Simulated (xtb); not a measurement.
Here is a job for xtb.
```
$ xtb mol.xyz --gfn 2 --alpb methanol --json

# file mol.xyz
10

C      0.00350171     0.00681221     2.04717461
C      0.00102454     0.00199315     0.59897157
C     -0.00102454    -0.00199315    -0.59897157
C     -0.00350171    -0.00681221    -2.04717461
H     -0.01660974     1.03166869     2.41791685
H     -0.87195983    -0.52171478     2.42454899
H      0.90099445    -0.48578258     2.42139677
H     -0.02489300     1.01555447    -2.42465823
H      0.89271120    -0.50189680    -2.42117830
H     -0.88024308    -0.53782899    -2.41802609
```

Predict the HOMO-LUMO gap from xtb with GFN2-xTB with ALPB(methanol).

6.90 eV

Estimate the partial charges in atom order that GFN2-xTB with ALPB(methanol) returns for this input.

C1 -0.09, C2 -0.07, C3 -0.07, C4 -0.09, H5 0.05, H6 0.05, H7 0.05, H8 0.05, H9 0.05, H10 0.05
